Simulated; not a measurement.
Molecular dynamics of Cl₂GaH₃

The input (input.yaml):

```yaml
crystal:
  periodic: [false, false, false]
  atoms:
    - { symbol: Ga, position_ang: [0.11921, -0.24304, -0.074985] }
    - { symbol: H, position_ang: [0.147558, 0.240464, 1.559098] }
    - { symbol: Cl, position_ang: [2.079194, -0.013451, -0.944211] }
    - { symbol: H, position_ang: [-1.224077, -0.108351, -0.833407] }
    - { symbol: Cl, position_ang: [0.0829, -2.328849, 1.312851] }
    - { symbol: H, position_ang: [0.128115, -0.858875, 1.754653] }
basis:
  gaussian: { orbitals: def2-SVP }
hamiltonian:
  xc: b3lyp
md:
  timestep: 0.5
  n_steps: 200
  ensemble: nve
  temperature: 300.0
  initial_velocities: maxwell_boltzmann
  seed: 8448
```

Run as:

```bash
$ dft run input.yaml --threads 2 --pin off --max-ram 3072MiB --backend cpu --events-out ev --progress --plain --runs-dir out
```

It starts at the highest image of a converged band, a first-order saddle point between two minima.

Output, in part (one step line in 4, the closing report, with atoms numbered from 0):

```
md step     0: t =     0.00 fs  T =   300.0 K  F+E_penalty+E_count = -77460.67157472 eV  E_kin = 0.155112 eV  conserved = -77460.51646272 eV  (22 SCF iters)
md step     4: t =     2.00 fs  T =   262.6 K  F+E_penalty+E_count = -77460.65202955 eV  E_kin = 0.135777 eV  conserved = -77460.51625251 eV  (23 SCF iters)
md step     8: t =     4.00 fs  T =   250.4 K  F+E_penalty+E_count = -77460.64544669 eV  E_kin = 0.129485 eV  conserved = -77460.51596214 eV  (23 SCF iters)
md step    12: t =     6.00 fs  T =   374.8 K  F+E_penalty+E_count = -77460.71005326 eV  E_kin = 0.193793 eV  conserved = -77460.51626050 eV  (24 SCF iters)
md step    16: t =     8.00 fs  T =   527.8 K  F+E_penalty+E_count = -77460.78943988 eV  E_kin = 0.272897 eV  conserved = -77460.51654259 eV  (24 SCF iters)
md step    20: t =    10.00 fs  T =   630.3 K  F+E_penalty+E_count = -77460.84196335 eV  E_kin = 0.325907 eV  conserved = -77460.51605633 eV  (24 SCF iters)
md step    24: t =    12.00 fs  T =   891.8 K  F+E_penalty+E_count = -77460.97737111 eV  E_kin = 0.461112 eV  conserved = -77460.51625936 eV  (23 SCF iters)
md step    28: t =    14.00 fs  T =  1255.4 K  F+E_penalty+E_count = -77461.16556342 eV  E_kin = 0.649092 eV  conserved = -77460.51647163 eV  (24 SCF iters)
md step    32: t =    16.00 fs  T =  1617.9 K  F+E_penalty+E_count = -77461.35287500 eV  E_kin = 0.836500 eV  conserved = -77460.51637466 eV  (24 SCF iters)
md step    36: t =    18.00 fs  T =  1947.1 K  F+E_penalty+E_count = -77461.52382727 eV  E_kin = 1.006706 eV  conserved = -77460.51712138 eV  (23 SCF iters)
md step    40: t =    20.00 fs  T =  2145.4 K  F+E_penalty+E_count = -77461.62532526 eV  E_kin = 1.109234 eV  conserved = -77460.51609091 eV  (23 SCF iters)
md step    44: t =    22.00 fs  T =  2413.2 K  F+E_penalty+E_count = -77461.76463416 eV  E_kin = 1.247725 eV  conserved = -77460.51690924 eV  (25 SCF iters)
md step    48: t =    24.00 fs  T =  2545.1 K  F+E_penalty+E_count = -77461.83235166 eV  E_kin = 1.315910 eV  conserved = -77460.51644122 eV  (23 SCF iters)
md step    52: t =    26.00 fs  T =  2619.9 K  F+E_penalty+E_count = -77461.87161370 eV  E_kin = 1.354581 eV  conserved = -77460.51703298 eV  (23 SCF iters)
md step    56: t =    28.00 fs  T =  2605.2 K  F+E_penalty+E_count = -77461.86335507 eV  E_kin = 1.346974 eV  conserved = -77460.51638122 eV  (24 SCF iters)
md step    60: t =    30.00 fs  T =  2647.9 K  F+E_penalty+E_count = -77461.88556606 eV  E_kin = 1.369081 eV  conserved = -77460.51648461 eV  (24 SCF iters)
md step    64: t =    32.00 fs  T =  2686.2 K  F+E_penalty+E_count = -77461.90554462 eV  E_kin = 1.388896 eV  conserved = -77460.51664879 eV  (28 SCF iters)
md step    68: t =    34.00 fs  T =  2632.3 K  F+E_penalty+E_count = -77461.87784589 eV  E_kin = 1.361021 eV  conserved = -77460.51682505 eV  (28 SCF iters)
md step    72: t =    36.00 fs  T =  2472.1 K  F+E_penalty+E_count = -77461.79505109 eV  E_kin = 1.278191 eV  conserved = -77460.51686009 eV  (28 SCF iters)
md step    76: t =    38.00 fs  T =  2277.4 K  F+E_penalty+E_count = -77461.69361280 eV  E_kin = 1.177510 eV  conserved = -77460.51610289 eV  (28 SCF iters)
md step    80: t =    40.00 fs  T =  2176.8 K  F+E_penalty+E_count = -77461.64239311 eV  E_kin = 1.125469 eV  conserved = -77460.51692375 eV  (28 SCF iters)
md step    84: t =    42.00 fs  T =  1963.4 K  F+E_penalty+E_count = -77461.53126394 eV  E_kin = 1.015170 eV  conserved = -77460.51609400 eV  (28 SCF iters)
md step    88: t =    44.00 fs  T =  1812.9 K  F+E_penalty+E_count = -77461.45429028 eV  E_kin = 0.937330 eV  conserved = -77460.51696069 eV  (28 SCF iters)
md step    92: t =    46.00 fs  T =  1658.5 K  F+E_penalty+E_count = -77461.37325802 eV  E_kin = 0.857519 eV  conserved = -77460.51573903 eV  (22 SCF iters)
md step    96: t =    48.00 fs  T =  1733.1 K  F+E_penalty+E_count = -77461.41303265 eV  E_kin = 0.896057 eV  conserved = -77460.51697552 eV  (28 SCF iters)
md step   100: t =    50.00 fs  T =  1751.5 K  F+E_penalty+E_count = -77461.42145056 eV  E_kin = 0.905607 eV  conserved = -77460.51584383 eV  (26 SCF iters)
md step   104: t =    52.00 fs  T =  1873.0 K  F+E_penalty+E_count = -77461.48538224 eV  E_kin = 0.968397 eV  conserved = -77460.51698562 eV  (26 SCF iters)
md step   108: t =    54.00 fs  T =  1956.2 K  F+E_penalty+E_count = -77461.52720425 eV  E_kin = 1.011417 eV  conserved = -77460.51578755 eV  (26 SCF iters)
md step   112: t =    56.00 fs  T =  2230.9 K  F+E_penalty+E_count = -77461.67082336 eV  E_kin = 1.153462 eV  conserved = -77460.51736164 eV  (26 SCF iters)
md step   116: t =    58.00 fs  T =  2333.4 K  F+E_penalty+E_count = -77461.72259271 eV  E_kin = 1.206448 eV  conserved = -77460.51614424 eV  (24 SCF iters)
md step   120: t =    60.00 fs  T =  2433.0 K  F+E_penalty+E_count = -77461.77487960 eV  E_kin = 1.257971 eV  conserved = -77460.51690831 eV  (28 SCF iters)
md step   124: t =    62.00 fs  T =  2444.6 K  F+E_penalty+E_count = -77461.77998754 eV  E_kin = 1.263954 eV  conserved = -77460.51603350 eV  (28 SCF iters)
md step   128: t =    64.00 fs  T =  2568.8 K  F+E_penalty+E_count = -77461.84525360 eV  E_kin = 1.328162 eV  conserved = -77460.51709125 eV  (28 SCF iters)
md step   132: t =    66.00 fs  T =  2593.9 K  F+E_penalty+E_count = -77461.85774038 eV  E_kin = 1.341137 eV  conserved = -77460.51660356 eV  (28 SCF iters)
md step   136: t =    68.00 fs  T =  2544.6 K  F+E_penalty+E_count = -77461.83233399 eV  E_kin = 1.315672 eV  conserved = -77460.51666231 eV  (28 SCF iters)
md step   140: t =    70.00 fs  T =  2423.3 K  F+E_penalty+E_count = -77461.76915052 eV  E_kin = 1.252945 eV  conserved = -77460.51620554 eV  (28 SCF iters)
md step   144: t =    72.00 fs  T =  2369.6 K  F+E_penalty+E_count = -77461.74180517 eV  E_kin = 1.225171 eV  conserved = -77460.51663458 eV  (28 SCF iters)
md step   148: t =    74.00 fs  T =  2299.4 K  F+E_penalty+E_count = -77461.70588700 eV  E_kin = 1.188884 eV  conserved = -77460.51700283 eV  (28 SCF iters)
md step   152: t =    76.00 fs  T =  2121.6 K  F+E_penalty+E_count = -77461.61314692 eV  E_kin = 1.096959 eV  conserved = -77460.51618837 eV  (25 SCF iters)
md step   156: t =    78.00 fs  T =  2001.5 K  F+E_penalty+E_count = -77461.55140644 eV  E_kin = 1.034874 eV  conserved = -77460.51653288 eV  (24 SCF iters)
md step   160: t =    80.00 fs  T =  1903.4 K  F+E_penalty+E_count = -77461.50012234 eV  E_kin = 0.984127 eV  conserved = -77460.51599578 eV  (24 SCF iters)
md step   164: t =    82.00 fs  T =  1914.2 K  F+E_penalty+E_count = -77461.50692291 eV  E_kin = 0.989696 eV  conserved = -77460.51722705 eV  (29 SCF iters)
md step   168: t =    84.00 fs  T =  1791.0 K  F+E_penalty+E_count = -77461.44210733 eV  E_kin = 0.926005 eV  conserved = -77460.51610208 eV  (29 SCF iters)
md step   172: t =    86.00 fs  T =  1740.6 K  F+E_penalty+E_count = -77461.41676643 eV  E_kin = 0.899955 eV  conserved = -77460.51681144 eV  (24 SCF iters)
md step   176: t =    88.00 fs  T =  1679.5 K  F+E_penalty+E_count = -77461.38399407 eV  E_kin = 0.868343 eV  conserved = -77460.51565074 eV  (24 SCF iters)
md step   180: t =    90.00 fs  T =  1788.1 K  F+E_penalty+E_count = -77461.44179783 eV  E_kin = 0.924522 eV  conserved = -77460.51727610 eV  (29 SCF iters)
md step   184: t =    92.00 fs  T =  1738.6 K  F+E_penalty+E_count = -77461.41491656 eV  E_kin = 0.898926 eV  conserved = -77460.51599025 eV  (29 SCF iters)
md step   188: t =    94.00 fs  T =  1786.9 K  F+E_penalty+E_count = -77461.44090774 eV  E_kin = 0.923885 eV  conserved = -77460.51702229 eV  (29 SCF iters)
md step   192: t =    96.00 fs  T =  1788.2 K  F+E_penalty+E_count = -77461.44028746 eV  E_kin = 0.924582 eV  conserved = -77460.51570540 eV  (25 SCF iters)
md step   196: t =    98.00 fs  T =  1955.8 K  F+E_penalty+E_count = -77461.52815071 eV  E_kin = 1.011240 eV  conserved = -77460.51691071 eV  (26 SCF iters)
md step   200: t =   100.00 fs  T =  2035.1 K  F+E_penalty+E_count = -77461.56843396 eV  E_kin = 1.052229 eV  conserved = -77460.51620488 eV  (24 SCF iters)
Total energy: -77461.56876389 eV, -2846.6601467358 hartree
Atom 0 at     0.135136    -0.431389    -0.059049 Å, force     0.763935    -1.550845     0.166177 eV/Å
Atom 1 at     1.557883     6.035497     5.001509 Å, force    -0.391514     1.119808     0.539642 eV/Å
Atom 2 at     2.101365     0.101068    -0.981081 Å, force    -0.940561    -0.350762     0.628774 eV/Å
Atom 3 at    -1.096011     0.430138    -0.456554 Å, force    -0.054243    -0.019636     0.213519 eV/Å
Atom 4 at    -0.048121    -2.468658     1.108013 Å, force     0.230764     1.921203    -1.008522 eV/Å
Atom 5 at     1.316263     6.725024     5.333659 Å, force     0.391618    -1.119767    -0.539589 eV/Å
Dipole moment:    -0.286051     0.332495    -0.034817 e Å
```

The run went to its last step. The conserved energy stayed within 0.17 meV per atom of its start (net change 0.043 meV per atom), so the integration is sound. The kinetic energy rose, since the run started high on the potential surface and went downhill. It ends in pieces (Cl2GaH + H2), so much of that is their flight and rotation, not heat. A run of 0.1 ps of so small a system gives no equilibrium averages. The orbitals stay closed-shell, which can raise the energy where a bond breaks towards radicals; this wasn't checked here.

Between its relaxed ends the band would form Ga1–Cl5, H2–H6 and break Ga1–H2, Cl5–H6. These pairs go: Ga1–Cl5 2.51 → 2.36 Å, H2–H6 1.12 → 0.80 Å, Ga1–H2 1.70 → 8.33 Å, Cl5–H6 1.54 → 10.21 Å. In the last frame they stand as after the step (other bonds may differ from the relaxed reactants and products). It ends as Cl2GaH + H2. Pairs count as bonded within 1.25 times the sum of covalent radii (0.12 Å more for H–H).

Last frame:

```xyz
6
Properties=species:S:1:pos:R:3
Ga 0.135 -0.431 -0.059
H 1.558 6.035 5.002
Cl 2.101 0.101 -0.981
H -1.096 0.430 -0.457
Cl -0.048 -2.469 1.108
H 1.316 6.725 5.334
```

Time of the run: 5.3 min on 2 threads of Arm Neoverse V1 (shared host), peak memory 0.2 GiB.
